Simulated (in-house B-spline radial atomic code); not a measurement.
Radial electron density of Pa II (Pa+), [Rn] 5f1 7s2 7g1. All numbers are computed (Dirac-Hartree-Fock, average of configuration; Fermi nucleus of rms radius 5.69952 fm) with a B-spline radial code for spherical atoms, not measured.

Columns: r (bohr), 4πr²n(r) (electrons per bohr), bar.

```
0.000291      3.7 #
0.000384    5.609 #
0.000508    8.438 ##
0.000672    12.55 ###
0.000888    18.41 #####
 0.00117    26.51 #######
 0.00155    37.77 #########
 0.00205    52.46 #############
 0.00271    70.68 ##################
 0.00359    91.77 #######################
 0.00475    113.1 ############################
 0.00628    130.7 #################################
  0.0083    139.8 ###################################
   0.011    137.5 ##################################
  0.0145    127.9 ################################
  0.0192    123.2 ###############################
  0.0254    136.6 ##################################
  0.0335    163.3 #########################################
  0.0443    175.5 ############################################
  0.0586    156.5 #######################################
  0.0775    141.5 ###################################
   0.103    162.7 #########################################
   0.136    162.7 #########################################
   0.179    116.5 #############################
   0.237    107.9 ###########################
   0.313    120.9 ##############################
   0.414    79.74 ####################
   0.548     43.4 ###########
   0.724     35.5 #########
   0.958    22.69 ######
    1.27    12.51 ###
    1.67     7.82 ##
    2.21    3.633 #
    2.93    1.509 
    3.87   0.7413 
    5.12   0.2227 
    6.77  0.03772 
    8.95  0.02178 
    11.8 0.005355 
    15.6  0.01041 
    20.7  0.02063 
    27.3 0.008371 
    36.2  0.05203 
    47.8  0.01019 
    63.2 0.0001439 
    83.6 9.304e-08 
     111 9.668e-13
```

On this grid the curve has 6 maxima, near 0.0083, 0.0443, 0.103, 0.313, 20.7, 36.2 bohr.

The 7g7/2 radial function P(r) = rR(r), positive near the nucleus, with its small component Q(r) (sign convention: Q ≈ (P' + κP/r)/2c):

```
r (bohr)          P           Q
   0.724  0.0003142   9.824e-06
    1.27   0.001184   2.239e-05
    2.21   0.005669   6.582e-05
    3.87    0.03098   0.0002011
    6.77     0.1163   0.0003484
    11.8    0.07316   -6.61e-05
    20.7    -0.1436  -2.494e-05
    36.2     0.2281   7.872e-05
    63.2      0.012  -4.281e-06
```

Cost: the run behind this needed 8.3 s (wall time) on one thread (processor not recorded).
